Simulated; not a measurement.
Reactions of CH3CdClS (`C[S][Cd][Cl]`).

Calculated with an electronic-structure code (gas phase, PBE0-D4/def2-TZVP geometries, no zero-point term in ΔE). CCSD(T)/CBS adds triple-zeta CCSD(T) − MP2 to the extrapolated MP2 energy (def2 sets, frozen cores). This one scheme is used for every species, atoms too. Functionals use def2-TZVPP. No spin–orbit coupling; open shells (•) take unrestricted orbitals. Spin–orbit coupling would lower the free atoms: a little for C, Cl, S. def2 core potentials past Kr. Bonds to Br, Cd are less sure, by a few kJ/mol each and by 10 to 20 or more in all where they break to atoms, as the def2 sets lack core-valence functions. Scalar relativity is left out up to krypton. One conformer a species, not always the lowest.

| reaction | CCSD(T)/CBS(def2) (eV) |
| --- | --- |
| `C[S][Cd][Cl]` + H₂O → `C[S][Cd][OH]` + HCl | 1.24 |
| `C[S][Cd][Cl]` → `[CH2]` (triplet) + `[SH][Cd][Cl]` | 4.25 |
| `C[S][Cd][Cl]` + H–F → `C[S][Cd][F]` + HCl | 0.90 |
| `C[S][Cd][Cl]` + HBr → `[Cl][Cd][Br]` + CH₃SH | -0.65 |
| `C[S][Cd][Cl]` + `[NH2][AlH][SiH2]S` → `CS[SiH2][AlH][NH2]` + `[SH][Cd][Cl]` | ? |
| `C[S][Cd][Cl]` → C• + Cd (atom) + Cl• + 3 H• + S• | ? |
| `C[S][Cd][Cl]` + H₂S → `[SH][Cd][Cl]` + CH₃SH | -0.12 |
| `C[S][Cd][Cl]` + `N[SiH2][SiH2]F` → `[F][Cd][Cl]` + `CS[SiH2][SiH2]N` | 1.13 |
| `C[S][Cd][Cl]` + `CNC` → `C[S][Cd][N](C)C` + HCl | ? |
| `C[S][Cd][Cl]` + CH₄ → `[CH3][Cd][Cl]` + CH₃SH | 0.96 |

Problem. Fill in the missing values. (Estimate.)

Solution. The program gave: `C[S][Cd][Cl]` + `[NH2][AlH][SiH2]S` → `CS[SiH2][AlH][NH2]` + `[SH][Cd][Cl]`: -0.13 eV; `C[S][Cd][Cl]` → C• + Cd (atom) + Cl• + 3 H• + S•: +21.42 eV; `C[S][Cd][Cl]` + `CNC` → `C[S][Cd][N](C)C` + HCl: +1.52 eV.

Largest T1 diagnostic: 0.015, for `[F][Cd][Cl]`.

Wall times of runs on species here (2 to 15 atoms): PBE0-D4/def2-TZVPP single point (21 runs), 0.15 to 6.5 s each on 2 to 4 threads, plus one NVIDIA H100 GPU for 2 of the runs; PBE0-D4/def2-TZVP vibrational analysis (20 runs), 0.8 s to 3.4 min each on 2 to 4 threads, plus one NVIDIA H100 GPU for one of the runs. They ran on various AMD EPYC, Arm Neoverse and Intel Xeon processors (where recorded). Some hosts and some GPUs were shared, and the program was a development build.
